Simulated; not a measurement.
Isolated molecules relaxed with PBE0-D4/def2-TZVP; ΔE leaves out vibrations. CBS: MP2 limit from def2 TZ/QZ plus the TZ coupled-cluster correction, frozen cores. DFT in def2-TZVPP. Each species was taken in one conformer, which may not be the lowest.

`F/C(Cl)=C\[SiH3]` + `CB(C)C` → `CB(C)C[SiH3]` + `C=C(F)Cl`  (formal exchange of groups at the Si–C bond)

`F/C(Cl)=C\[SiH3]`:

```xyz
9

F     0.815   -0.783   -1.695
C     1.025    0.322   -0.991
Cl    2.260    1.273   -1.693
C     0.341    0.605    0.103
Si   -0.987   -0.517    0.774
H     0.589    1.533    0.602
H    -1.504    0.093    2.024
H    -2.100   -0.661   -0.198
H    -0.438   -1.864    1.075
```

`CB(C)C`:

Z-matrix (Å, degrees):
```
C
B 1 1.569
H 1 1.092 2 115.0
H 1 1.094 2 113.3 3 -126.8
H 1 1.101 2 106.5 3 117.9
C 2 1.568 1 119.6 3 158.5
C 2 1.568 1 120.6 3 -23.6
H 6 1.101 2 105.8 1 -93.9
H 6 1.093 2 114.1 1 150.3
H 6 1.093 2 114.6 1 22.8
H 7 1.101 2 106.3 1 -84.1
H 7 1.093 2 114.2 1 159.4
H 7 1.093 2 114.2 1 32.3
```

`CB(C)C[SiH3]`:

```xyz
16

C    -0.459   -1.445    1.091
B     0.150   -0.635   -0.107
C     1.665   -0.818   -0.474
C    -0.720    0.380   -0.906
Si   -0.728    2.022    0.013
H    -0.073   -1.011    2.024
H    -0.113   -2.483    1.097
H    -1.550   -1.433    1.155
H     2.289   -1.161    0.356
H     2.124    0.064   -0.929
H     1.708   -1.610   -1.236
H    -1.773    0.086   -0.981
H    -0.331    0.602   -1.905
H     0.657    2.539    0.179
H    -1.517    3.037   -0.738
H    -1.330    1.866    1.364
```

`C=C(F)Cl`:

```xyz
6

C    -0.003   -0.745   -0.175
C     0.062    0.546    0.080
F     0.976    1.338   -0.460
Cl   -0.986    1.406    1.121
H     0.713   -1.190   -0.852
H    -0.762   -1.356    0.286
```

| level | ΔE (kcal/mol) |
| --- | --- |
| PBE-D4 | -1.4 |
| ωB97X-V | -1.3 |
| PBE | -0.7 |
| r2SCAN | -0.9 |
| SCS-MP2/def2-TZVPP | -1.2 |
| CCSD(T)/def2-TZVPP | -1.7 |
| HF/CBS(def2) | -0.4 |
| CCSD/CBS(def2) | -1.6 |

Q: What does CCSD(T)/CBS give? (An estimate is asked.)

A: The calculation gave: -1.7 kcal/mol. The listed levels differ from it by 0.3, 0.4, 1.0, 0.8, 0.5, 0.0, 1.3, 0.1 kcal/mol.

Largest T1 diagnostic among the species: 0.012.

The D4 term adds −1.0 kcal/mol with B3LYP and −0.6 kcal/mol with PBE0; it sums over pairs of atoms, weighted by their polarisabilities, and B3LYP, whose exchange is more repulsive, gets the larger term. In def2-TZVPP, CCSD(T) changes the Hartree–Fock value by −1.3 kcal/mol (the triples alone add −0.1 kcal/mol) and MP2 changes it by −1.2 kcal/mol.

B3LYP here is the variant with VWN-RPA as its local correlation; programs differ in this.

CCSD(T)/CBS has its own doubt, a few kJ/mol and more with outer-core shells, so smaller differences from it don't rank the levels.

Wall times of runs on species here (6 to 16 atoms): PBE-D4/def2-TZVPP single point (4 runs), 1.2 to 3.7 s each; PBE0-D4/def2-TZVPP single point (4 runs), 1.4 to 4.3 s each; wB97X-V/def2-TZVPP single point (4 runs), 4 to 11 s each; PBE0-D4/def2-TZVP relaxation (4 runs), 8.5 s to 2.2 min each; CCSD(T)/def2-TZVPP single point (4 runs), 21 s to 19 min each; PBE0-D4/def2-TZVP vibrational analysis (3 runs), 69 s to 4.9 min each. They ran on 2 to 4 threads of various Arm Neoverse and Intel Xeon processors (where recorded). Some hosts were shared, and the program was a development build.
